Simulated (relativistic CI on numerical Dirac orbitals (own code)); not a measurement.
# What each ingredient does to the levels of Sg LXXI

Base calculation: Dirac-Coulomb-Breit CI, orbitals from a KLI potential per configuration, QED by a radiative potential, unscaled Slater integrals.

Configurations in the expansion (outside the closed core [Ar] 3d10): 4s²4p⁶, 4s²4p⁵4d, 4s²4p⁵4f, 4s4p⁶4d, 4s4p⁶4f, 4s²4p⁵5s, 4p⁶4d4f, 4p⁶4d², 4p⁵4d³, 4p⁵4d²4f, 4p⁵4d²5s, 4p⁶4f², 4p⁵4d4f², 4p⁵4f³, 4p⁵4f²5s. Double excitations out of closed p, d and f shells are left out; levels of such configurations are missing from the list, as are those of other unlisted configurations, and high levels can miss mixing partners.

Variants: (1) configuration mixing switched off. Shifts of the energy above 4s²4p⁶ ¹S0, in eV, for the lowest level and the first level of each name with at least 55 % of one term (blank where a level changes its place among those of its configuration and J or its character, or is not in the variant):

| Level | Base | Δ(1) |
| --- | --- | --- |
| 4s²4p⁶ ¹S0 | 0.00 | 0.00 |
| 4s²4p⁵4d ³P°0 | 267.51 | -0.04 |
| 4s²4p⁵4d ³P°1 | 277.89 | -0.04 |
| 4s²4p⁵4d ³F°4 | 399.53 | +0.25 |
| 4s²4p⁵4d ³D°3 | 412.61 | -0.02 |
| 4s²4p⁵4d ¹P°1 | 442.27 | -0.03 |
| 4s²4p⁵4f ³D1 | 722.20 | +1.21 |
| 4s²4p⁵4f ³G5 | 767.01 | -0.01 |
| 4s²4p⁵4f ³F4 | 778.45 | -0.01 |
| 4s²4p⁵4f ¹D2 | 779.07 | +0.28 |
| 4s²4p⁵4d ³F°2 | 946.89 | +0.43 |
| 4s4p⁶4d ³D1 | 1170.31 | -1.13 |
| 4s4p⁶4d ³D2 | 1176.31 | -0.06 |
| 4s4p⁶4d ³D3 | 1293.44 | +1.73 |
| 4s4p⁶4d ¹D2 | 1307.40 | +0.42 |
| 4s²4p⁵4f ³G3 | 1400.36 | -0.06 |
| 4s4p⁶4f ³F°2 | 1622.67 | -0.41 |
| 4s4p⁶4f ³F°3 | 1625.93 | -0.08 |
| 4s4p⁶4f ³F°4 | 1661.88 | -0.13 |
| 4s4p⁶4f ¹F°3 | 1668.46 | +0.03 |
| 4s²4p⁵5s ³P°2 | 1725.97 | 0.00 |
| 4s²4p⁵5s ¹P°1 | 1729.65 | -0.01 |

At this charge energies of transitions that change n are usually good to better than 1 %, and those within a shell (Δn = 0) to a few per cent.

Ionisation energy from the two ground configurations alone: base 5405.23 eV. The NIST ASD value (theoretical) is 5410 eV.

LS names give the leading component of a level, which can be under half, so a name can repeat, a term be missing and a line seem to break the LS rules.

Cost: of two timed runs behind this, the shorter took 0.88 s of wall time and the longer 0.91 s, on one thread of Intel Xeon 6975P-C (Granite Rapids). The hosts were shared with other jobs.
